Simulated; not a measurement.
A set of 12 reactions (ligand exchange), with CCSD(T)/CBS values in kJ/mol:

```tsv
reaction	ΔE
`N[Si](N)(O)O[SiH3]` + `CS[Si]O` → `CS[Si]O[SiH3]` + `N[Si](N)(O)O`	14.3
`[GaH2][N]1BC1` + `N=CO` → `O/C=[N]/[GaH2]` + `B1CN1`	32.5
`O[SiH2]O[Si](F)(Cl)Cl` + `SS` → `O[SiH2]SS` + `O[Si](F)(Cl)Cl`	61.5
`B[SiH](B)F` + `CC=N` → `BN=CC` + `B[SiH2]F`	-137.8
`C[SiH2][CH2][AlH2]` + `O[SiH](O)Br` → `O[SiH](Br)[O][AlH2]` + `C[SiH2]C`	-156.4
`[CH3][AlH][S][SiH3]` + `[SH][GeH3]` → `[CH3][AlH][S][GeH3]` + `[SiH3]S`	-0.2
`C[SiH2][CH2][AlH2]` + `NCS` → `[AlH2][NH]CS` + `C[SiH2]C`	-96.5
`[SiH3]/C=C/Cl` + `C=CCN` → `C=CCN[SiH3]` + `C=CCl`	-45.8
`F[SiH](Cl)I` + `S[SiH2]Cl` → `F[SiH](Cl)S[SiH2]Cl` + HI	17.7
`[OH][Ta]([OH])([OH])([OH])[F]` + HCl → `[OH][Ta]([OH])([OH])([OH])[Cl]` + H–F	14.2
`O=C(O)[SeH]` + `OPO` → `OP(O)[SeH]` + `O=CO`	-53.9
`NCN[SiH3]` + `[OH][Cd][Cl]` → `[SiH3][O][Cd][Cl]` + `NCN`	-60.2
```

Computed with an electronic-structure code on PBE0-D4/def2-TZVP structures; ΔE is electronic, products minus reactants. CCSD(T)/CBS is the MP2 limit (def2-TZVPP, def2-QZVPP) plus CCSD(T) − MP2 in def2-TZVPP, frozen cores. This one scheme is used for every species. Double bonds are as drawn, so ΔE can hold a change between cis and trans. DFT in def2-TZVPP. B3LYP here is the variant with VWN-RPA as its local correlation; programs differ in this. Elements past krypton have def2 core potentials. For Br, Cd, Ga, Ge, I, Se, Ta outer-core shells are correlated without core-valence functions, which leaves a few kJ/mol of doubt a bond. Scalar relativity is left out up to krypton. One conformer a species, not always the lowest.

Question: Give the mean, mean absolute and largest difference (level minus CCSD(T)/CBS, kJ/mol) for: r2SCAN-D4, PBE0-D4, B3LYP-D4, ωB97X-V, ωB97M-V, PBE, r2SCAN, PBE0, B3LYP, HF/def2-TZVPP, HF/def2-QZVPP, MP2/def2-QZVPP, HF/CBS(def2), MP2/CBS(def2). (Best estimate.)

Answer: the program gave:
```tsv
level	mean	mean absolute	largest
r2SCAN-D4	-0.9	3.4	-9.9
PBE0-D4	0.0	3.8	-10.3
B3LYP-D4	-1.9	4.3	-12.8
ωB97X-V	1.3	2.5	12.9
ωB97M-V	0.1	2.6	9.3
PBE	0.4	6.4	-17.1
r2SCAN	-0.8	3.3	-10.0
PBE0	0.6	4.1	-10.5
B3LYP	-0.8	5.4	14.3
HF/def2-TZVPP	1.1	10.0	24.9
HF/def2-QZVPP	1.3	10.5	27.8
MP2/def2-QZVPP	-1.7	2.3	-9.0
HF/CBS(def2)	1.4	10.6	28.2
MP2/CBS(def2)	-1.9	2.8	-9.5
```

The largest T1 diagnostic in the set is 0.018, for `[OH][Ta]([OH])([OH])([OH])[Cl]` (customary mark 0.02).

CCSD(T)/CBS is a level of theory with its own doubt, and the functionals carry their triple-zeta basis error, so these figures describe this set and don't rank the functionals.

Wall-clock times of runs on species here (2 to 14 atoms): PBE0-D4/def2-TZVPP single point (46 runs), 0.15 to 19 s each on 2 to 4 threads, plus one NVIDIA H100 GPU for 4 of the runs; B97M-V/def2-TZVPP single point (37 runs), 0.45 to 49 s each on 2 to 4 threads; PBE0-D4/def2-TZVP relaxation (46 runs), 0.65 s to 2.3 min each on 2 to 4 threads, plus one NVIDIA H100 GPU for 4 of the runs; PBE0-D4/def2-TZVP vibrational analysis (37 runs), 1.2 s to 7 min each on 2 to 4 threads. They ran on various AMD EPYC, Arm Neoverse and Intel Xeon processors (where recorded). Some hosts and some GPUs were shared, and the program was a development build.
